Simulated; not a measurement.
Species: the plutonium ion Pu+. Configuration: [Rn] 5f6 7s1 (the NIST ground configuration). Method: Dirac Kohn-Sham, PBE, spin-unpolarised, spherical densities, finite nucleus; open shells are shared between the two j in proportion to 2j + 1; Fermi nuclear charge, rms radius 5.8948 fm; computed with a radial shooting solver on a logarithmic mesh with Libxc functionals.

Unscreened Slater integrals over Kohn-Sham orbitals (hartree). Large and small components are both included.

integral,value
"F0(5f7/2,5f7/2)",0.64123
"F2(5f7/2,5f7/2)",0.30741
"F4(5f7/2,5f7/2)",0.19717
"F6(5f7/2,5f7/2)",0.14352
"F0(5f7/2,5f5/2)",0.65317
"F2(5f7/2,5f5/2)",0.31396
"F4(5f7/2,5f5/2)",0.20162
"G2(5f7/2,5f5/2)",0.31358
"G4(5f7/2,5f5/2)",0.20143
"G6(5f7/2,5f5/2)",0.14672
"F0(5f7/2,7s1/2)",0.29793
"G3(5f7/2,7s1/2)",0.023501
"F0(5f7/2,6p3/2)",0.53578
"F2(5f7/2,6p3/2)",0.24016
"G2(5f7/2,6p3/2)",0.17058
"G4(5f7/2,6p3/2)",0.12284
"F0(5f5/2,5f5/2)",0.66565
"F2(5f5/2,5f5/2)",0.32110
"F4(5f5/2,5f5/2)",0.20654
"F0(5f5/2,7s1/2)",0.29918
"G3(5f5/2,7s1/2)",0.021492
"F0(5f5/2,6p3/2)",0.54236
"F2(5f5/2,6p3/2)",0.23981
"G2(5f5/2,6p3/2)",0.16556
"G4(5f5/2,6p3/2)",0.12001
"F0(7s1/2,7s1/2)",0.23847
"F0(7s1/2,6p3/2)",0.29041
"G1(7s1/2,6p3/2)",0.035459
"F0(6p3/2,6p3/2)",0.48732
"F2(6p3/2,6p3/2)",0.26548

The run behind this took 0.18 s (wall time) on one thread (processor not recorded).
